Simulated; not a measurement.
The same redistribution along the group B, Ga, In.

Program: an electronic-structure code. Geometries: PBE0-D4/def2-TZVP. ΔE: electronic, gas phase. CCSD(T)/CBS adds triple-zeta CCSD(T) − MP2 to the extrapolated MP2 energy (def2 sets, frozen cores). DFT in def2-TZVPP. Elements past krypton have def2 core potentials. For Ga, In, Sn outer-core shells are correlated without core-valence functions, which leaves a few kJ/mol of doubt a bond. Scalar relativity is left out up to krypton. One conformer a species, not always the lowest.

```
                                                                                     reaction  HF/CBS(def2) (kcal/mol)  CCSD/CBS(def2) (kcal/mol)  r2SCAN-D4 (kcal/mol)  PBE0-D4 (kcal/mol)
                    `CB(C)[SiH3]` + `[F][SnH2][CH2]Cl` → `CB(F)[SiH3]` + `[CH3][SnH2][CH2]Cl`                    -14.4                      -15.3                 -14.0               -14.9
`[CH3][Ga]([CH3])[SiH3]` + `[F][SnH2][CH2]Cl` → `[CH3][Ga]([F])[SiH3]` + `[CH3][SnH2][CH2]Cl`                    -10.9                      -10.6                 -10.4               -10.5
`[CH3][In]([CH3])[SiH3]` + `[F][SnH2][CH2]Cl` → `[CH3][In]([F])[SiH3]` + `[CH3][SnH2][CH2]Cl`                     -7.5                       -9.0                  -8.8                -8.5
```

Problem. Give the CCSD(T)/CBS values in the same order. (Estimate.)

Solution. The program gave: -15.5, -10.6, -9.1 kcal/mol.

Largest T1 diagnostic: 0.014, for `[CH3][In]([F])[SiH3]`.

Wall-clock times of runs on species here (8 to 13 atoms): PBE0-D4/def2-TZVPP single point (8 runs), 1.2 to 4.6 s each; CCSD(T)/def2-TZVPP single point (8 runs), 25 s to 5.3 min each. They ran on 2 to 4 threads of various AMD EPYC, Arm Neoverse and Intel Xeon processors (where recorded). Some hosts were shared, so the times are rough. The program was a development build.
